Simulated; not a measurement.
Exchange energies: the exact (Fock) value of the Kohn-Sham orbitals and density-functional approximations, in hartree. Species: Lr+ [Rn] 5f14 7s2; Sb [Kr] 4d10 5s2 5p3; Ir4+ [Xe] 4f14 5d5; Bi [Hg] 6p3; Lu+ [Xe] 4f14 6s2. All-electron calculation, non-relativistic Kohn-Sham, PBE, spin-polarised, spherical densities, point nucleus. Program: a radial shooting solver on a logarithmic mesh with Libxc functionals. Every spin shell is full or empty, so the densities are truly spherical. Functionals are evaluated on that one density, not self-consistently.

\begin{tabular}{lrrrrr}
functional & Lr+ & Sb & Ir4+ & Bi & Lu+ \\ \hline
exact & -519.616 & -163.751 & -322.669 & -366.134 & -282.260 \\
LDA & -502.19 & -155.85 & -310.28 & -352.38 & -271.51 \\
RPBE & -518.57 & -163.35 & -322.10 & -365.24 & -282.31 \\
PW91 & -519.97 & -163.73 & -322.95 & -366.23 & -283.06 \\
PW86 & -517.35 & -163.41 & -321.60 & -364.60 & -281.99 \\
AM05 & -503.00 & -156.38 & -310.97 & -353.07 & -272.13 \\
SOGGA & -511.34 & -160.03 & -316.88 & -359.56 & -277.54 \\
G96 & -522.26 & -164.30 & -324.30 & -367.77 & -284.19 \\
APBE & -520.80 & -164.24 & -323.62 & -366.94 & -283.70 \\
revTPSS & -515.18 & -162.23 & -319.89 & -362.78 & -280.30 \\
SCAN & -519.68 & -164.02 & -322.98 & -366.27 & -282.97 \\
r2SCAN & -518.49 & -163.57 & -322.23 & -365.41 & -282.28 \\
Tao-Mo & -515.48 & -162.41 & -320.11 & -363.02 & -280.53 \\
\end{tabular}

Timing: 5 timed runs behind this took 0.16 to 0.25 s of wall time each (median 0.22 s), on one thread (processor not recorded).
